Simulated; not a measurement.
GaMe2I (C2H6GaI), relaxed as a singlet with RKS r2SCAN-D4/def2-SVP, starting from the GFN2-xTB geometry. Force threshold 0.02 eV/Å.

In the def2 sets I takes a core potential; there is no spin–orbit coupling.

Start:

```xyz
10

Ga    0.164   -0.464    0.107
C    -0.286   -0.180   -1.860
H     0.383    0.560   -2.309
H    -1.311    0.184   -1.983
H    -0.182   -1.120   -2.413
C     0.082    0.780    1.720
H    -0.950    1.063    1.947
H     0.643    1.700    1.536
H     0.505    0.285    2.600
I     0.953   -2.808    0.656
```

Task: Estimate the energy that the relaxation releases and the steps that it takes.

Result: 10.0 kJ/mol, in 4 steps; 8 s on 4 threads of Arm Neoverse V1 on a shared host. No frequencies were taken in this run, so the end may be a saddle point.

Task: Does the start keep its bonding?

Result: By distances, no bond broke or formed. The bond that changes most is Ga1–C6, from 2.04 to 1.96 Å (atoms count from 1).

Task: Predict the relaxed structure.

Result: 
```xyz
10

Ga    0.168   -0.491    0.114
C    -0.273   -0.164   -1.764
H     0.421    0.583   -2.183
H    -1.292    0.248   -1.849
H    -0.205   -1.084   -2.361
C     0.078    0.745    1.628
H    -0.975    1.004    1.828
H     0.607    1.682    1.390
H     0.512    0.305    2.536
I     0.959   -2.828    0.660
```
Bond lengths: 2 × C–Ga 1.96 Å; 1 × Ga–I 2.53 Å; 6 × C–H 1.10 Å.
